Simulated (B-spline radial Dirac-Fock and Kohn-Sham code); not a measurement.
## How core holes in Cl⁻ decay

System: Cl⁻, [Ne] 3s2 3p6, inside a Watson sphere of charge +1 and radius 1.538 Å (a model of the Madelung potential; inside it an electron's potential energy is lowered by 9.4 eV).

The computed values come from a B-spline atomic structure program: independent-particle radiative and Coulomb Auger rates from relativistic LDA hole-state orbitals, with Dirac-Fock energies.

Partial widths are in eV. Coster-Kronig decay leaves a hole in the same principal shell; its rates are the weakest part of the model, often 1.5 to 2.5 times too large and more for N holes. Holes without an open Auger channel, or with an unreliable SCF state, are not listed.

| hole | radiative | Auger | Coster-Kronig | total | fluorescence yield | lifetime (fs) |
| --- | --- | --- | --- | --- | --- | --- |
| K | 0.0585 | 0.540 | 0 | 0.598 | 0.0978 | 1.10 |
| L1 | 0.000213 | 0.103 | 2.39 | 2.49 | 8.53e-05 | 0.264 |
| L2 | 1.54e-05 | 0.128 | 0 | 0.128 | 0.000120 | 5.13 |
| L3 | 1.56e-05 | 0.129 | 0 | 0.129 | 0.000121 | 5.11 |
